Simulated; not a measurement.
Au(NCMe)H (C₂H₄AuN). The state is a triplet with charge 0. Geometry B3LYP-D4/def2-SVP, that of the neutral singlet; atoms count from 1.

```csv
atom,x (Å),y (Å),z (Å)
Au1,1.686,2.122,1.251
N2,0.482,0.617,0.361
C3,-0.169,-0.205,-0.123
C4,-0.987,-1.242,-0.732
H5,-0.894,-2.178,-0.161
H6,-0.657,-1.421,-1.767
H7,-2.042,-0.931,-0.741
H8,2.582,3.237,1.912
```

In the def2 sets Au takes a core potential; there is no spin–orbit coupling. At PBE0-D4/def2-TZVP a singlet of charge 0 lies 4.86 eV below the triplet at the same geometry.

**Question.** Estimate the Mulliken populations from the PBE0/def2-TZVP orbitals of the program.

**Answer.** 
| atom | charge (e) | spin (α − β) | d electrons |
| --- | --- | --- | --- |
| Au1 | 0.02 | 1.52 | 9.41 |
| N2 | -0.26 | 0.05 | – |
| C3 | -0.11 | 0.25 | – |
| C4 | -0.25 | -0.03 | – |
| H5 | 0.16 | 0.03 | – |
| H6 | 0.16 | 0.02 | – |
| H7 | 0.17 | 0.00 | – |
| H8 | 0.10 | 0.16 | – |
Mulliken values and Mayer orders depend strongly on the basis.

**Question.** Where does the spin sit?

**Answer.** Summed by element: Au 1.52, N 0.05, C 0.22, H 0.21, of 2 unpaired in all. Largest on single atoms: Au1 1.52, C3 0.25, H8 0.16.

**Question.** And the Mayer bond orders between bonded heavy atoms (over 0.3)?

**Answer.** Au1–N2 0.53 (2.12 Å); N2–C3 2.58 (1.15 Å); C3–C4 1.02 (1.45 Å).
